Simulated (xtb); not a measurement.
xtb input (GFN2-xTB):

```bash
xtb mol.xyz --gfn 2 --sp --chrg 0 --uhf 0
```
mol.xyz:
```
2

In    -0.00000000    -0.00000000    -0.31203525
F      0.00000000     0.00000000     1.69885860
```

Output:

```
           -------------------------------------------------
          |                Calculation Setup                |
           -------------------------------------------------

           -------------------------------------------------
          |                 G F N 2 - x T B                 |
           -------------------------------------------------

        Reference                      10.1021/acs.jctc.8b01176
      * Hamiltonian:
        H0-scaling (s, p, d)           1.850000    2.230000    2.230000
        zeta-weighting                 0.500000
      * Dispersion:
        s8                             2.700000
        a1                             0.520000
        a2                             5.000000
        s9                             5.000000
      * Repulsion:
        kExp                           1.500000    1.000000
        rExp                           1.000000
      * Coulomb:
        alpha                          2.000000
        third order                    shell-resolved
        anisotropic                    true
        a3                             3.000000
        a5                             4.000000
        cn-shift                       1.200000
        cn-exp                         4.000000
        max-rad                        5.000000

          ...................................................
          :                      SETUP                      :
          :.................................................:
          :  # basis functions                  14          :
          :  # atomic orbitals                  13          :
          :  # shells                            5          :
          :  # electrons                        10          :
          :  max. iterations                   250          :
          :  Hamiltonian                  GFN2-xTB          :
          :  restarted?                      false          :
          :  GBSA solvation                  false          :
          :  PC potential                    false          :
          :  electronic temp.          300.0000000     K    :
          :  accuracy                    1.0000000          :
          :  -> integral cutoff          0.2500000E+02      :
          :  -> integral neglect         0.1000000E-07      :
          :  -> SCF convergence          0.1000000E-05 Eh   :
          :  -> wf. convergence          0.1000000E-03 e    :
          :  Broyden damping             0.4000000          :
          :  net charge                          0          :
          :  unpaired electrons                  0          :
          ...................................................

 iter      E             dE          RMSdq      gap      omega  full diag
   1     -6.0573036 -0.605730E+01  0.270E+01    6.53       0.0  T
   2     -6.0580459 -0.742293E-03  0.174E+01    6.30       1.0  T
   3     -6.0583207 -0.274848E-03  0.104E+00    5.81       1.0  T
   4     -6.0584138 -0.931057E-04  0.130E+00    6.20       1.0  T
   5     -6.0584890 -0.752128E-04  0.217E-01    6.02       1.0  T
   6     -6.0584896 -0.507921E-06  0.266E-02    6.03       2.7  T
   7     -6.0584896 -0.396156E-07  0.217E-02    6.04       3.3  T
   8     -6.0584896 -0.190913E-07  0.246E-04    6.04     287.4  T
   9     -6.0584896 -0.696332E-11  0.169E-04    6.04     417.7  T

   *** convergence criteria satisfied after 9 iterations ***

         #    Occupation            Energy/Eh            Energy/eV
      -------------------------------------------------------------
         1        2.0000           -0.7047372             -19.1769
         2        2.0000           -0.5078775             -13.8200
         3        2.0000           -0.4120308             -11.2119
         4        2.0000           -0.4120308             -11.2119
         5        2.0000           -0.3998032             -10.8792 (HOMO)
         6                         -0.1778776              -4.8403 (LUMO)
         7                         -0.1778776              -4.8403
         8                         -0.0975608              -2.6548
         9                         -0.0474028              -1.2899
        10                         -0.0474028              -1.2899
       ...                                ...                  ...
        13                          0.3737981              10.1716
      -------------------------------------------------------------
                  HL-Gap            0.2219256 Eh            6.0389 eV
             Fermi-level           -0.2888404 Eh           -7.8597 eV

 SCC (total)                   0 d,  0 h,  0 min,  0.004 sec
 SCC setup                      ...        0 min,  0.000 sec (  4.132%)
 Dispersion                     ...        0 min,  0.000 sec (  1.149%)
 classical contributions        ...        0 min,  0.000 sec (  1.042%)
 integral evaluation            ...        0 min,  0.001 sec ( 12.903%)
 iterations                     ...        0 min,  0.002 sec ( 57.780%)
 molecular gradient             ...        0 min,  0.001 sec ( 13.944%)
 printout                       ...        0 min,  0.000 sec (  8.250%)

         :::::::::::::::::::::::::::::::::::::::::::::::::::::
         ::                     SUMMARY                     ::
         :::::::::::::::::::::::::::::::::::::::::::::::::::::
         :: total energy              -6.057475694629 Eh    ::
         :: gradient norm              0.002659866776 Eh/a0 ::
         :: HOMO-LUMO gap              6.038904043582 eV    ::
         ::.................................................::
         :: SCC energy                -6.058489610167 Eh    ::
         :: -> isotropic ES            0.039705434578 Eh    ::
         :: -> anisotropic ES          0.005115671761 Eh    ::
         :: -> anisotropic XC         -0.000444895292 Eh    ::
         :: -> dispersion             -0.000448318869 Eh    ::
         :: repulsion energy           0.001013915538 Eh    ::
         :: add. restraining           0.000000000000 Eh    ::
         :: total charge               0.000000000000 e     ::
         :::::::::::::::::::::::::::::::::::::::::::::::::::::

           -------------------------------------------------
          |                Property Printout                |
           -------------------------------------------------

    * Orbital Energies and Occupations

         #    Occupation            Energy/Eh            Energy/eV
      -------------------------------------------------------------
         1        2.0000           -0.7047372             -19.1769
         2        2.0000           -0.5078775             -13.8200
         3        2.0000           -0.4120308             -11.2119
         4        2.0000           -0.4120308             -11.2119
         5        2.0000           -0.3998032             -10.8792 (HOMO)
         6                         -0.1778776              -4.8403 (LUMO)
         7                         -0.1778776              -4.8403
         8                         -0.0975608              -2.6548
         9                         -0.0474028              -1.2899
        10                         -0.0474028              -1.2899
        11                          0.0001848               0.0050
        12                          0.0001848               0.0050
        13                          0.3737981              10.1716
      -------------------------------------------------------------
                  HL-Gap            0.2219256 Eh            6.0389 eV
             Fermi-level           -0.2888404 Eh           -7.8597 eV

     #   Z          covCN         q      C6AA      α(0)
     1  49 In       0.684     0.457   524.011    60.081
     2   9 F        0.684    -0.457    14.278     4.461

 Mol. C6AA /au·bohr⁶  :        676.503974
Note: The following floating-point exceptions are signalling: IEEE_DENORMAL
normal termination of xtb
 Mol. C8AA /au·bohr⁸  :      84685.359365
 Mol. α(0) /au        :         64.541575

Wiberg/Mayer (AO) data.
largest (>0.10) Wiberg bond orders for each atom

 ---------------------------------------------------------------------------
     #   Z sym  total        # sym  WBO       # sym  WBO       # sym  WBO
 ---------------------------------------------------------------------------
     1  49 In   0.989 --     2 F    0.989
     2   9 F    0.989 --     1 In   0.989
 ---------------------------------------------------------------------------

Topologies differ in total number of bonds
Writing topology from bond orders to xtbtopo.mol

molecular dipole:
                 x           y           z       tot (Debye)
 q only:        0.000       0.000      -1.736
   full:        0.000      -0.000      -1.904       4.840
molecular quadrupole (traceless):
                xx          xy          yy          xz          yz          zz
 q only:        2.275       0.000       2.275       0.000       0.000      -4.550
  q+dip:        2.375       0.000       2.375       0.000       0.000      -4.750
   full:        4.004       0.000       4.004       0.000      -0.000      -8.008

           -------------------------------------------------
          | TOTAL ENERGY               -6.057475694629 Eh   |
          | GRADIENT NORM               0.002659866776 Eh/α |
          | HOMO-LUMO GAP               6.038904043582 eV   |
           -------------------------------------------------

------------------------------------------------------------------------
------------------------------------------------------------------------
 total:
 SCF:
```
